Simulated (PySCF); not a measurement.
**Computed properties of B(F)3(NH3) (BF3H3N), SMILES FB(F)F.N (of its parts, which are bonded in the computed structure), neutral, multiplicity 1**

B(F)3(NH3) (BF₃H₃N), SMILES FB(F)F.N (of its parts, which are bonded in the computed structure), neutral, multiplicity 1. Geometry optimised at PBE0-D3(BJ)/def2-SVP. The isomer is the one that the SMILES or the coordinates give; other isomers of the formula were not compared. One conformer was computed; it need not be the lowest. All values are computed for the isolated molecule unless a solvent is named; none is compared with measurement here.

**Structure.** The optimised structure has C3v symmetry. All 18 harmonic modes at PBE0-D3(BJ)/def2-SVP (PySCF) are real, so it is a minimum.

**Vibrations.** The strongest infrared lines (harmonic, unscaled, degenerate partners summed) lie at 1305 cm⁻¹ (744 km/mol, B 76 %, F 20 %), 911 cm⁻¹ (277 km/mol, F 51 %, B 49 %), 1284 cm⁻¹ (208 km/mol, H 81 %, N 19 %). The softest mode is at 104 cm⁻¹ and the zero-point energy is 33.0 kcal/mol.

**Electronic structure.** CAM-B3LYP/def2-TZVP (PySCF) places the frontier levels at -11.82 and 0.52 eV, a gap of 12.34 eV, and gives a dipole moment of 6.15 D and a mean polarisability of 25.1 bohr³. PBE/def2-TZVP (PySCF) at the same geometry gives -8.07 and -1.03 eV, so its gap is 5.30 eV narrower. An orbital gap is neither the optical nor the fundamental gap.

**Excitations.** TDA-ωB97X/def2-SVPD (PySCF) has S1 at 9.67 eV (128 nm, f = 0.109, bright); the most intense of the 10 singlets computed lies at 9.67 eV (f = 0.11). Strengths of degenerate partners are summed. T1 (TDA) is at 9.38 eV, 0.29 eV under S1. TDA-PBE/def2-SVPD (PySCF) puts S1 at 7.05 eV. No vertical singlet excitation falls in the visible range (under 3.1 eV).

**NMR.** GIAO shifts at PBE0/pcSseg-1 (PySCF) (non-relativistic, atoms alike by connectivity averaged): ¹H at 2.6 ppm against TMS; ¹⁹F at -169.0 ppm against CFCl3; ¹¹B at -13.8 ppm against BF3.
